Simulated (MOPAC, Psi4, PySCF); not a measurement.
Approach curve of the dimer HCl ··· C6F6 (SMILES Cl and Fc1c(F)c(F)c(F)c(F)c1F). Monomers: optimised at B3LYP-D3(BJ) (def2-TZVP), held rigid. Orientation: lowest of the rigid-body minima from ten starts at GFN2-xTB. The monomers approach along the line of their centres of mass (distance R); nothing else relaxes.

- RKS-B3LYP/6-31G* = restricted B3LYP/6-31G*, spherical d, no counterpoise correction (PySCF)
- RMP2/3-21G = PySCF with restricted MP2 (frozen core)/3-21G, no counterpoise correction
- PM6, restricted, heats of formation (MOPAC)
- SAPT0/jun-cc-pVDZ, frozen core (Psi4)

Interaction energies in kJ/mol; the last columns give the difference from SAPT0:

```csv
R / Å,RKS-B3LYP/6-31G*,RMP2/3-21G,PM6,SAPT0/jun-cc-pVDZ,RKS-B3LYP/6-31G* − SAPT0/jun-cc-pVDZ,RMP2/3-21G − SAPT0/jun-cc-pVDZ,PM6 − SAPT0/jun-cc-pVDZ
2.47,97.16,80.37,8.27,78.99,18.17,1.38,-70.72
2.64,53.67,39.30,-2.28,38.56,15.12,0.74,-40.83
2.83,26.05,14.89,-3.98,13.61,12.44,1.28,-17.59
3.06,9.60,1.54,-3.59,-0.30,9.90,1.84,-3.29
3.24,3.65,-2.76,-3.78,-4.58,8.23,1.82,0.80
3.47,0.32,-4.67,-4.02,-6.12,6.44,1.44,2.10
3.72,-0.85,-4.73,-3.61,-5.75,4.90,1.01,2.14
4.05,-1.02,-3.76,-2.58,-4.49,3.48,0.74,1.92
4.54,-0.70,-2.31,-1.49,-2.90,2.20,0.59,1.41
5.27,-0.48,-1.28,-0.81,-1.56,1.08,0.29,0.76
6.27,-0.36,-0.73,-0.43,-0.79,0.43,0.06,0.36
7.53,-0.23,-0.41,-0.23,-0.41,0.18,0.00,0.18
```

RKS-B3LYP/6-31G* is furthest from SAPT0/jun-cc-pVDZ at 2.47 (18.17 kJ/mol, above); its mean absolute difference over the points is 6.88 kJ/mol.

RMP2/3-21G is furthest from SAPT0/jun-cc-pVDZ at 3.06 (1.84 kJ/mol, above); its mean absolute difference over the points is 0.93 kJ/mol.

PM6 is furthest from SAPT0/jun-cc-pVDZ at 2.47 (-70.72 kJ/mol, below); its mean absolute difference over the points is 11.84 kJ/mol.
